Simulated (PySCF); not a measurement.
These are PBE-D3(BJ)/def2-TZVP // PBE0-D3(BJ)/def2-TZVP run with PySCF values and carry that method's errors. Isolated molecules, 0 K electronic values unless said otherwise. 

Reference species (SMILES): `C[C@@H]1C[C@@H]1C` (neutral, multiplicity 1).

```yaml
HOMO–LUMO gap: 6.91 eV
HOMO: -6.33 eV
```

Changed species: `CC=C(C)C`.

Problem. Give the shifts of the HOMO–LUMO gap and HOMO.

Solution. the HOMO–LUMO gap drops by 1.57 eV, to 5.34 eV; the HOMO rises by 0.82 eV, to -5.51 eV.
